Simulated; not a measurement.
# Nudged elastic band run: C3H10FNSi

input.yaml

```yaml
crystal:
  periodic: [false, false, false]
  atoms:
    - { symbol: C, position_ang: [-1.400428, -1.448239, 0.02547] }
    - { symbol: C, position_ang: [0.037577, -1.491692, 0.57313] }
    - { symbol: Si, position_ang: [0.808621, 0.18933, 0.924764] }
    - { symbol: F, position_ang: [-0.21919, 1.02848, 1.933834] }
    - { symbol: C, position_ang: [1.045836, 1.287516, -0.599333] }
    - { symbol: "N", position_ang: [-0.248194, 1.568086, -1.242027] }
    - { symbol: H, position_ang: [-2.08689, -1.003034, 0.764212] }
    - { symbol: H, position_ang: [-1.456402, -0.83309, -0.885539] }
    - { symbol: H, position_ang: [-1.771891, -2.459831, -0.207394] }
    - { symbol: H, position_ang: [0.709611, -2.007731, -0.139456] }
    - { symbol: H, position_ang: [0.083778, -2.083765, 1.505548] }
    - { symbol: H, position_ang: [2.112011, 0.047676, 1.64985] }
    - { symbol: H, position_ang: [1.637094, 2.184646, -0.309947] }
    - { symbol: H, position_ang: [1.682129, 0.722774, -1.306724] }
    - { symbol: H, position_ang: [-0.116251, 2.183151, -2.047942] }
    - { symbol: H, position_ang: [-0.840311, 2.093125, -0.594246] }
basis:
  gaussian: { orbitals: cc-pVDZ }
hamiltonian:
  xc: b3lyp
neb:
  order_check: false
  images: 5
  f_tol: 0.05
  max_iterations: 37
  initial_path: linear
  final_atoms:
    - { symbol: C, position_ang: [-1.34314852, -1.41243903, -0.09082433] }
    - { symbol: C, position_ang: [0.00881019, -1.43259503, 0.64255742] }
    - { symbol: Si, position_ang: [0.87467766, 0.22930845, 0.86994477] }
    - { symbol: F, position_ang: [-0.09348338, 1.16264942, 1.85826519] }
    - { symbol: C, position_ang: [1.08333964, 1.27702189, -0.7032891] }
    - { symbol: "N", position_ang: [-0.15119863, 1.9446169, -1.17619671] }
    - { symbol: H, position_ang: [-2.06122304, -0.74045424, 0.40691018] }
    - { symbol: H, position_ang: [-1.2369751, -1.07310628, -1.13503648] }
    - { symbol: H, position_ang: [-1.79893712, -2.41574995, -0.12405869] }
    - { symbol: H, position_ang: [0.72027752, -2.10102, 0.12079305] }
    - { symbol: H, position_ang: [-0.11353008, -1.86637371, 1.6521138] }
    - { symbol: H, position_ang: [2.16681036, 0.02343203, 1.60173427] }
    - { symbol: H, position_ang: [1.84542923, 2.05408366, -0.51009554] }
    - { symbol: H, position_ang: [1.49839611, 0.66690754, -1.52566925] }
    - { symbol: H, position_ang: [-0.58808034, 2.42308706, -0.38330593] }
    - { symbol: H, position_ang: [-0.83406448, 1.23803327, -1.45964266] }
```

Command:

```bash
$ dft run input.yaml --threads 2 --pin off --max-ram 3072MiB --backend cpu --events-out ev --progress --plain --runs-dir out
```

Output, in part (warnings, iteration lines, the closing report on the highest movable image, with atoms numbered from 0):

```
NEB end point (image 0): max|allowed force component| = 8.274e-3 eV/Å (the criterion of neb.relax_end_points is 1.000e-2)
NEB end point (image 6): max|allowed force component| = 7.919e-3 eV/Å (the criterion of neb.relax_end_points is 1.000e-2)
NEB iter   1: max|band force component| = 1.067e2 eV/Å  barrier→ = 21.9392 eV  barrier← = 21.8629 eV  Δτ_max = 0.2000 Å  (185 SCF iters)
NEB iter   2: max|band force component| = 3.079e1 eV/Å  barrier→ = 5.1796 eV  barrier← = 5.1032 eV  Δτ_max = 0.1443 Å  (141 SCF iters)
NEB iter   3: max|band force component| = 1.646e1 eV/Å  barrier→ = 2.4145 eV  barrier← = 2.3382 eV  Δτ_max = 0.1858 Å  (138 SCF iters)
NEB iter   4: max|band force component| = 6.526e0 eV/Å  barrier→ = 0.6752 eV  barrier← = 0.5989 eV  Δτ_max = 0.1217 Å  (137 SCF iters)
NEB iter   5: max|band force component| = 2.430e0 eV/Å  barrier→ = 0.2417 eV  barrier← = 0.1653 eV  Δτ_max = 0.0765 Å  (143 SCF iters)
NEB iter   6: max|band force component| = 8.333e-1 eV/Å  barrier→ = 0.1684 eV  barrier← = 0.0921 eV  Δτ_max = 0.0227 Å  (129 SCF iters)
NEB iter   7: max|band force component| = 4.239e-1 eV/Å  barrier→ = 0.1625 eV  barrier← = 0.0861 eV  CI = image 4  Δτ_max = 0.1727 Å  (132 SCF iters)
NEB iter   8: max|band force component| = 2.399e-1 eV/Å  barrier→ = 0.1700 eV  barrier← = 0.0937 eV  CI = image 4  Δτ_max = 0.0313 Å  (138 SCF iters)
NEB iter   9: max|band force component| = 8.890e-2 eV/Å  barrier→ = 0.1690 eV  barrier← = 0.0927 eV  CI = image 4  Δτ_max = 0.0199 Å  (131 SCF iters)
NEB iter  10: max|band force component| = 3.158e-2 eV/Å  barrier→ = 0.1688 eV  barrier← = 0.0925 eV  CI = image 4  Δτ_max = 0.0000 Å  (262 SCF iters)
Total energy: -15360.93708547 eV, -564.5040258739 hartree
Atom 0 at    -1.323612    -1.437685    -0.074709 Å, force    -0.004314     0.000931     0.006229 eV/Å
Atom 1 at     0.059387    -1.467233     0.598392 Å, force     0.007428     0.000285    -0.001804 eV/Å
Atom 2 at     0.884331     0.205916     0.875639 Å, force    -0.002351    -0.000988     0.000779 eV/Å
Atom 3 at    -0.034743     1.041518     1.984324 Å, force    -0.001989     0.000980    -0.000672 eV/Å
Atom 4 at     0.996732     1.283417    -0.677597 Å, force     0.002846    -0.004260    -0.004724 eV/Å
Atom 5 at    -0.287274     1.748769    -1.253827 Å, force     0.012405     0.009748    -0.013184 eV/Å
Atom 6 at    -2.046807    -0.854365     0.519590 Å, force     0.002291    -0.000920    -0.002426 eV/Å
Atom 7 at    -1.275446    -0.988758    -1.080568 Å, force    -0.001310     0.000983    -0.001803 eV/Å
Atom 8 at    -1.738760    -2.452532    -0.188348 Å, force     0.000380    -0.000106    -0.002114 eV/Å
Atom 9 at     0.764575    -2.074286    -0.001085 Å, force    -0.000798    -0.000021    -0.000430 eV/Å
Atom 10 at    -0.000977    -1.968793     1.581546 Å, force    -0.001072    -0.001835     0.001186 eV/Å
Atom 11 at     2.240711     0.009812     1.479961 Å, force     0.000156     0.000959     0.003722 eV/Å
Atom 12 at     1.640836     2.145420    -0.426942 Å, force    -0.000259     0.000095    -0.001531 eV/Å
Atom 13 at     1.570738     0.716217    -1.439480 Å, force    -0.000017    -0.001764     0.000872 eV/Å
Atom 14 at    -0.391935     2.748223    -1.077025 Å, force    -0.002626     0.003872     0.002327 eV/Å
Atom 15 at    -1.080657     1.321763    -0.775673 Å, force    -0.010770    -0.007957     0.013572 eV/Å
Dipole moment:     0.063815    -0.129025    -0.090140 e Å
```

It converged. The order of the point at the top wasn't checked.

Final band (atoms are numbered from 1 in the order of the input):

```json
{"image": "0", "path coordinate (Å)": "0.00", "energy (kcal/mol)": "0.0", "dihedral Si3–C5–N6–H15 (°)": "178"}
{"image": "1", "path coordinate (Å)": "0.44", "energy (kcal/mol)": "0.2", "dihedral Si3–C5–N6–H15 (°)": "171"}
{"image": "2", "path coordinate (Å)": "0.87", "energy (kcal/mol)": "1.3", "dihedral Si3–C5–N6–H15 (°)": "152"}
{"image": "3", "path coordinate (Å)": "1.31", "energy (kcal/mol)": "3.1", "dihedral Si3–C5–N6–H15 (°)": "130"}
{"image": "4", "path coordinate (Å)": "1.74", "energy (kcal/mol)": "3.9", "dihedral Si3–C5–N6–H15 (°)": "108"}
{"image": "5", "path coordinate (Å)": "2.35", "energy (kcal/mol)": "2.8", "dihedral Si3–C5–N6–H15 (°)": "77"}
{"image": "6", "path coordinate (Å)": "2.95", "energy (kcal/mol)": "1.8", "dihedral Si3–C5–N6–H15 (°)": "49"}
```

Run time: 8.2 min on 2 threads of Arm Neoverse N1, with other jobs on the host, peak memory 0.39 GiB.
